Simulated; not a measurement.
Valence configurations of Bh I (all share [Rn]). Calculated with a radial shooting solver on a logarithmic mesh with Libxc functionals: Dirac Kohn-Sham, PBE, spin-unpolarised, spherical densities, point nucleus; open shells fill j = l - 1/2 first. Energies are relative to 5f14 6d5 7s2; eigenvalues in eV.

valence               E (eV)  e(5f5/2)  e(5f7/2)  e(6d3/2)  e(6d5/2)  e(7p1/2)
5f14 6d5 7s2           0.000   -36.926   -32.851    -4.982    -3.403         -
5f14 6d4.5 7s2 7p0.5   0.687   -38.125   -34.048    -5.846    -4.199    -2.630
5f14 6d4.5 7s1.5 7p1   3.253   -38.738   -34.661    -6.354    -4.679    -2.925
5f14 6d6 7s1           3.807   -35.944   -31.870    -4.421    -2.915         -
5f14 6d5 7s1 7p1       4.993   -38.156   -34.080    -6.015    -4.379    -2.830
5f13.5 6d5.5 7s2      15.319   -39.801   -35.661    -5.529    -3.830         -
5f13.5 6d5 7s2 7p0.5  16.209   -41.046   -36.905    -6.435    -4.667    -2.681
5f13 6d6 7s2          31.833   -42.683   -38.479    -6.070    -4.252         -
5f13 6d5.5 7s1.5 7p1  35.617   -44.584   -40.379    -7.538    -5.626    -3.023
5f12 6d5 7s2 7p2      75.976   -53.997   -49.658   -11.144    -8.821    -4.067

NIST lists [Rn] 5f14 6d5 7s2 as the ground configuration; this level of theory agrees among the configurations tried. The energies are those of spherical spin-averaged densities, not of single terms.

Time and hardware: 10 timed runs behind this needed 0.23 to 0.26 s of wall time each (median 0.24 s), on one thread (processor not recorded).
